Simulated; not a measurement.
trans-NiH2(PH3)2 (NiP2H8). Charge 0, multiplicity 1. Geometry relaxed at PBE-D4/def2-SVP.

Cartesian coordinates in Å:
```
Ni -0.0154 -0.0889 -0.1440
H -0.1654 -0.8819 -1.4190
P 0.6833 -1.7213 0.9599
H -0.0311 -2.0846 2.1508
H 1.9747 -1.6072 1.5766
H 0.8589 -3.0579 0.4620
H 0.1370 0.7134 1.1453
P -0.6888 1.6943 -1.0028
H 0.1741 2.8399 -0.9422
H -1.8357 2.3270 -0.4151
H -1.0917 1.8672 -2.3714
```

(1) Estimate the harmonic wavenumbers at RKS PBE-D4/def2-SVP (unscaled). Is this a minimum?

Results:

(1) 69, 88, 101, 135, 354, 406, 456, 459, 530, 594, 649, 727, 729, 987, 1007, 1075, 1079, 1090, 1093, 1679, 1862, 2324, 2326, 2338, 2341, 2342, 2345 cm⁻¹. Yes, no mode is imaginary beyond noise. Zero-point energy 174.6 kJ/mol. It took 49 s on 2 threads of Intel Xeon 6975P-C on a shared host.
